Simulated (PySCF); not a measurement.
[Ti(OCH3)(SH)3], neutral singlet in the gas phase. 

Z-matrix (Å, degrees):
```
Ti
O 1 1.7523
C 2 1.4049 1 155.32
H 3 1.1115 2 109.83 1 122.91
H 3 1.1119 4 108.92 2 121.17
H 3 1.1120 4 108.56 5 118.61
S 1 2.2896 2 108.33 3 -110.76
H 7 1.3682 1 88.74 2 -164.18
S 1 2.2921 2 111.56 3 4.34
H 9 1.3696 1 89.40 2 69.87
S 1 2.3082 2 111.43 3 123.37
H 11 1.3667 1 91.20 2 24.53
```
Charge 0, multiplicity 1.

All levels are single points at this geometry (BP86-D3(BJ)/def2-SVP); Pople sets use spherical d functions. Orbital energies aren't observables, and empty levels follow the basis.

B3LYP/6-311+G** (LANL2DZ on Ti) in PySCF gives gap (eV) = 4.21.

Question: Estimate the gap (eV) from each of these levels: TPSSh-D3(BJ)/def2-TZVP in PySCF; B3LYP/6-31G* (LANL2DZ on Ti) in PySCF; B3LYP/LANL2DZ in PySCF; SVWN5/6-31G* (LANL2DZ on Ti) in PySCF; HF/6-31G* (LANL2DZ on Ti) in PySCF.

Answer: 
```tsv
level	gap (eV)
TPSSh-D3(BJ)/def2-TZVP in PySCF	3.75
B3LYP/6-31G* (LANL2DZ on Ti) in PySCF	4.23
B3LYP/LANL2DZ in PySCF	4.23
SVWN5/6-31G* (LANL2DZ on Ti) in PySCF	2.73
HF/6-31G* (LANL2DZ on Ti) in PySCF	10.67
```
